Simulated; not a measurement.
Isolated molecules relaxed with PBE0-D4/def2-TZVP; ΔE leaves out vibrations. CCSD(T)/CBS adds triple-zeta CCSD(T) − MP2 to the extrapolated MP2 energy (def2 sets, frozen cores). This one scheme is used for every species. DFT in def2-TZVPP. B3LYP here is the variant with VWN-RPA as its local correlation; programs differ in this. HSE06 is defined as in plane-wave codes. One conformer a species, not always the lowest.

Consider the substitution at a C–B bond: `NCB1C=N1` + NH₃ → `NCN` + `B1C=N1`.

```json
{"level": "LDA (SPW92)", "ΔE (kcal/mol)": "12.9", "difference from CCSD(T)/CBS": "-0.2"}
{"level": "PBE-D4", "ΔE (kcal/mol)": "13.7", "difference from CCSD(T)/CBS": "0.6"}
{"level": "revPBE-D4", "ΔE (kcal/mol)": "13.3", "difference from CCSD(T)/CBS": "0.2"}
{"level": "BLYP-D4", "ΔE (kcal/mol)": "13.0", "difference from CCSD(T)/CBS": "-0.1"}
{"level": "r2SCAN-D4", "ΔE (kcal/mol)": "13.5", "difference from CCSD(T)/CBS": "0.4"}
{"level": "B97M-V", "ΔE (kcal/mol)": "14.2", "difference from CCSD(T)/CBS": "1.1"}
{"level": "PBE0-D4", "ΔE (kcal/mol)": "13.5", "difference from CCSD(T)/CBS": "0.4"}
{"level": "B3LYP-D4", "ΔE (kcal/mol)": "12.9", "difference from CCSD(T)/CBS": "-0.2"}
{"level": "r2SCANh-D4", "ΔE (kcal/mol)": "13.4", "difference from CCSD(T)/CBS": "0.3"}
{"level": "HSE06-D4", "ΔE (kcal/mol)": "13.5", "difference from CCSD(T)/CBS": "0.4"}
{"level": "CAM-B3LYP-D4", "ΔE (kcal/mol)": "12.4", "difference from CCSD(T)/CBS": "-0.7"}
{"level": "ωB97X-V", "ΔE (kcal/mol)": "12.2", "difference from CCSD(T)/CBS": "-0.9"}
{"level": "ωB97M-V", "ΔE (kcal/mol)": "12.9", "difference from CCSD(T)/CBS": "-0.2"}
{"level": "B2PLYP", "ΔE (kcal/mol)": "12.6", "difference from CCSD(T)/CBS": "-0.5"}
{"level": "PBE-QIDH", "ΔE (kcal/mol)": "13.1", "difference from CCSD(T)/CBS": "0.0"}
{"level": "PBE", "ΔE (kcal/mol)": "13.3", "difference from CCSD(T)/CBS": "0.2"}
{"level": "BLYP", "ΔE (kcal/mol)": "12.4", "difference from CCSD(T)/CBS": "-0.7"}
{"level": "r2SCAN", "ΔE (kcal/mol)": "13.4", "difference from CCSD(T)/CBS": "0.3"}
{"level": "PBE0", "ΔE (kcal/mol)": "13.1", "difference from CCSD(T)/CBS": "0.0"}
{"level": "B3LYP", "ΔE (kcal/mol)": "12.3", "difference from CCSD(T)/CBS": "-0.8"}
{"level": "r2SCANh", "ΔE (kcal/mol)": "13.3", "difference from CCSD(T)/CBS": "0.2"}
{"level": "r2SCAN0", "ΔE (kcal/mol)": "13.1", "difference from CCSD(T)/CBS": "0.0"}
{"level": "HSE06", "ΔE (kcal/mol)": "13.1", "difference from CCSD(T)/CBS": "0.0"}
{"level": "BHLYP", "ΔE (kcal/mol)": "11.8", "difference from CCSD(T)/CBS": "-1.3"}
{"level": "CAM-B3LYP", "ΔE (kcal/mol)": "11.9", "difference from CCSD(T)/CBS": "-1.2"}
{"level": "HF/def2-SVP", "ΔE (kcal/mol)": "8.5", "difference from CCSD(T)/CBS": "-4.6"}
{"level": "MP2/def2-SVP", "ΔE (kcal/mol)": "11.3", "difference from CCSD(T)/CBS": "-1.8"}
{"level": "CCSD/def2-SVP", "ΔE (kcal/mol)": "10.4", "difference from CCSD(T)/CBS": "-2.7"}
{"level": "CCSD(T)/def2-SVP", "ΔE (kcal/mol)": "10.6", "difference from CCSD(T)/CBS": "-2.5"}
{"level": "HF/def2-TZVPP", "ΔE (kcal/mol)": "10.3", "difference from CCSD(T)/CBS": "-2.8"}
{"level": "MP2/def2-TZVPP", "ΔE (kcal/mol)": "13.6", "difference from CCSD(T)/CBS": "0.5"}
{"level": "SCS-MP2/def2-TZVPP", "ΔE (kcal/mol)": "12.6", "difference from CCSD(T)/CBS": "-0.5"}
{"level": "CCSD/def2-TZVPP", "ΔE (kcal/mol)": "12.8", "difference from CCSD(T)/CBS": "-0.3"}
{"level": "CCSD(T)/def2-TZVPP", "ΔE (kcal/mol)": "13.0", "difference from CCSD(T)/CBS": "-0.1"}
{"level": "HF/def2-QZVPP", "ΔE (kcal/mol)": "10.2", "difference from CCSD(T)/CBS": "-2.9"}
{"level": "MP2/def2-QZVPP", "ΔE (kcal/mol)": "13.6", "difference from CCSD(T)/CBS": "0.5"}
{"level": "SCS-MP2/def2-QZVPP", "ΔE (kcal/mol)": "12.6", "difference from CCSD(T)/CBS": "-0.5"}
{"level": "HF/CBS(def2)", "ΔE (kcal/mol)": "10.2", "difference from CCSD(T)/CBS": "-2.9"}
{"level": "MP2/CBS(def2)", "ΔE (kcal/mol)": "13.6", "difference from CCSD(T)/CBS": "0.5"}
{"level": "CCSD/CBS(def2)", "ΔE (kcal/mol)": "12.8", "difference from CCSD(T)/CBS": "-0.3"}
{"level": "CCSD(T)/CBS", "ΔE (kcal/mol)": "13.1", "difference from CCSD(T)/CBS": "0"}
```

Problem. What do rigid-rotor, harmonic-oscillator terms from PBE0-D4/def2-TZVP frequencies (298.15 K, 1 bar) make of the CCSD(T)/CBS value? (Estimate.)

Solution. The program gave: ΔZPE = +0.6 kcal/mol, ΔH = +12.8 kcal/mol, ΔS = 2 J/(mol·K), ΔG = +12.7 kcal/mol.

Largest T1 diagnostic among the species: 0.011.

At CCSD(T), def2-SVP lies −2.5 kcal/mol from the extrapolated value and def2-TZVPP −0.1 kcal/mol. Leaving LDA and LC-ωPBE aside and taking each functional with its dispersion term where it has one, the values spread over 2.0 kcal/mol, from ωB97X-V to B97M-V.

CCSD(T)/CBS has its own doubt, a few kJ/mol and more with outer-core shells, so smaller differences from it don't rank the levels.

Wall-clock times of runs on species here (4 to 10 atoms): CCSD(T)/def2-SVP single point (4 runs), 0.4 to 11 s each; PBE0-D4/def2-TZVPP single point (4 runs), 0.46 to 7 s each; B3LYP-D4/def2-TZVPP single point (4 runs), 0.83 to 11 s each; wB97X-V/def2-TZVPP single point (4 runs), 1.9 to 16 s each; CCSD(T)/def2-TZVPP single point (4 runs), 1.6 s to 3.3 min each; CCSD(T)/def2-QZVPP single point (2 runs), 10 s to 6 min each. They ran on 2 threads of various AMD EPYC, Arm Neoverse and Intel Xeon processors. The hosts were shared, and the program was a development build.
